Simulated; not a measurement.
Computed with an electronic-structure code on PBE0-D4/def2-TZVP structures; ΔE is electronic, products minus reactants. CCSD(T)/CBS adds triple-zeta CCSD(T) − MP2 to the extrapolated MP2 energy (def2 sets, frozen cores). This one scheme is used for every species. Functionals use def2-TZVPP. B3LYP here is the variant with VWN-RPA as its local correlation; programs differ in this. def2 core potentials past Kr. For Sn outer-core shells are correlated without core-valence functions, which leaves a few kJ/mol of doubt a bond. One conformer a species, not always the lowest.

`C[C](=N)[SnH3]` + `C#CN` → `C#C[NH][SnH3]` + `CC=N`  (ligand exchange at the Sn–C bond)

| level | ΔE (kJ/mol) |
| --- | --- |
| r2SCAN-D4 | -27.5 |
| B3LYP-D4 | -29.0 |
| ωB97X-V | -31.7 |
| ωB97M-V | -28.7 |
| B2PLYP | -31.6 |
| B3LYP | -31.0 |
| HF/def2-QZVPP | -46.8 |
| HF/CBS(def2) | -47.0 |

(1) What does CCSD(T)/CBS give? (An estimate is asked.)

Largest T1 diagnostic among the species: 0.014.

## Answers

(1) The calculation gave: -29.5 kJ/mol. The listed levels differ from it by 2.0, 0.5, -2.2, 0.8, -2.1, -1.5, -17.3, -17.5 kJ/mol.

From PBE to PBE0 (25 % exact exchange), in def2-TZVPP and without D4, ΔE moves by −4.5 kJ/mol. In def2-TZVPP, CCSD(T) changes the Hartree–Fock value by +16.5 kJ/mol (the triples alone add +2.4 kJ/mol) and MP2 changes it by +15.8 kJ/mol.

CCSD(T)/CBS has its own doubt, a few kJ/mol and more with outer-core shells, so smaller differences from it don't rank the levels.

Wall-clock times of runs on species here (6 to 11 atoms): PBE0-D4/def2-TZVPP single point (4 runs), 0.6 to 3.7 s each on 2 to 4 threads; r2SCAN-D4/def2-TZVPP single point (4 runs), 0.95 to 6.5 s each on 2 to 4 threads; PBE0-D4/def2-TZVP relaxation (4 runs), 4.1 to 75 s each on 2 to 4 threads; CCSD(T)/def2-QZVPP single point, 2.9 min on 2 threads. They ran on Arm Neoverse V1 or Arm Neoverse V2 (where recorded). Some hosts were shared with other jobs. The program was a development build.
